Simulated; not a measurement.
Calculated with an electronic-structure code (gas phase, PBE0-D4/def2-TZVP geometries, no zero-point term in ΔE). CBS: MP2 limit from def2 TZ/QZ plus the TZ coupled-cluster correction, frozen cores. This one scheme is used for every species. Functionals use def2-TZVPP. def2 core potentials past Kr. For Mo outer-core shells are correlated without core-valence functions, which leaves a few kJ/mol of doubt a bond. One conformer a species, not always the lowest.

Consider the ligand exchange at a Mo–C bond: `[CH3][Mo](=[NH])(=[NH])[F]` + NH₃ → `[NH]=[Mo](=[NH])([NH2])[F]` + CH₄.

**Question.** Is it downhill or uphill in electronic energy at CCSD(T)/CBS, and by how much? (Best estimate.)

**Answer.** The program gave: Downhill: ΔE = -0.74 eV.

**Question.** What do these levels give: r2SCAN-D4, B97M-V, r2SCAN0-D4, ωB97M-V, PBE-QIDH, CCSD(T)/def2-SVP? (An estimate is asked.)

**Answer.** The program gave: r2SCAN-D4 -0.85, B97M-V -0.86, r2SCAN0-D4 -0.81, ωB97M-V -0.78, PBE-QIDH -0.78, CCSD(T)/def2-SVP -0.88 eV.

Largest T1 diagnostic among the species: 0.022, so the coupled-cluster value is less sure than usual.

From r2SCAN to r2SCAN0 (25 % exact exchange), in def2-TZVPP and without D4, ΔE moves by +0.04 eV. Leaving LDA and LC-ωPBE aside and taking each functional with its dispersion term where it has one, the values, not all of them listed here, spread over 0.10 eV, from BLYP-D4 to PBE-QIDH. LDA lies −0.04 eV from PBE without D4. At CCSD(T), def2-SVP lies −0.14 eV from the extrapolated value and def2-TZVPP −0.01 eV.

Wall times of runs on species here (4 to 10 atoms): BLYP-D4/def2-TZVPP single point (4 runs), 0.25 to 2.9 s each; r2SCAN0-D4/def2-TZVPP single point (4 runs), 0.5 to 6 s each; wB97M-V/def2-TZVPP single point (4 runs), 0.9 to 14 s each; CCSD(T)/def2-TZVPP single point (4 runs), 0.55 s to 6.2 min each. They ran on 2 to 4 threads of various AMD EPYC and Arm Neoverse processors (where recorded). Some hosts were shared, so the times are rough. The program was a development build.
